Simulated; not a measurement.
Species: H₂AlClN, SMILES `[NH2][Al-][Cl]` (charge -1, multiplicity 3).

Task: Give a relaxed geometry from PBE0-D3(BJ)/def2-TZVPD.

Result: This is not unique; one that fits is the end point of this relaxation (other conformers can exist; outside a Z-matrix the atoms follow the SMILES, hydrogens last).
Z-matrix (Å, degrees):
```
N
H 1 1.0091
H 1 1.0091 2 109.50
Al 1 1.8351 2 120.67 3 -147.06
Cl 4 2.2424 1 118.46 2 71.73
```
